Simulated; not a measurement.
Question: Coulomb parameter of the 3d shell of neutral copper in the model configuration [Ar] 3d9.5 4s1.5, as a second difference U = [E(n + 0.5) + E(n - 0.5) - 2 E(n)] / (0.5)^2 with all orbitals relaxed. "Bare": the charge of the atom changes with n. "Screened": the 4s shell takes up the change at fixed total charge, which measures U(3d,3d) + U(4s,4s) - 2 U(3d,4s). Method: scalar-relativistic Kohn-Sham, r2SCAN, spin-unpolarised, spherical densities, finite nucleus; meta-GGA in the generalised Kohn-Sham scheme; Fermi nuclear charge, rms radius 3.8823 fm; computed with a radial shooting solver on a logarithmic mesh with Libxc functionals. Estimate both.

Answer: U(bare) = 12.748 eV, U(screened by 4s) = 3.130 eV, against the Slater integral F0(3d,3d) = 26.113 eV with frozen orbitals. The step up makes a negative ion, whose loosely bound charge lowers the bare value.

Time and hardware: 5 timed runs behind this needed 0.13 to 0.15 s of wall time each (median 0.14 s), on one thread of Arm Neoverse N1. The hosts were shared with other jobs.
